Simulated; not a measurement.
H5SbSi (`[SiH3][SbH2]`). Charge 0, multiplicity 1. Sb takes the def2 core potential.

```xyz
7

Si    0.058    0.142   -0.939
Sb    0.771   -0.445    1.463
H     0.306   -1.036   -1.811
H     0.896    1.272   -1.421
H    -1.374    0.524   -1.037
H    -0.631   -1.398    1.677
H    -0.025    0.940    2.069
```

**Question.** What are the harmonic wavenumbers in cm⁻¹ at PBE0-D4/def2-TZVP (finite differences of forces, unscaled)? (Best estimate.)

**Answer.** The calculation gave: 126, 309, 388, 403, 599, 628, 827, 864, 939, 942, 1961, 1967, 2215, 2229, 2235.

**Question.** Is this a minimum?

**Answer.** Yes, all 15 modes are real.

**Question.** Give the ideal-gas thermochemistry at 298.15 K and 1 bar (rigid rotor, harmonic oscillator; point group Cs, symmetry number 1).

**Answer.** Zero-point energy 99.5 kJ/mol; H(298) − E = 115.3 kJ/mol; entropy 306.1 J/(mol·K), of which translation 171.7, rotation 101.8, vibration 32.6; G(298) − E = 24.1 kJ/mol.

Wall-clock times of runs on this molecule (7 atoms): PBE0-D4/def2-TZVP relaxation, 16 s; PBE0-D4/def2-TZVP vibrational analysis, 92 s. They ran on 2 threads (processor not recorded). The program was a development build.
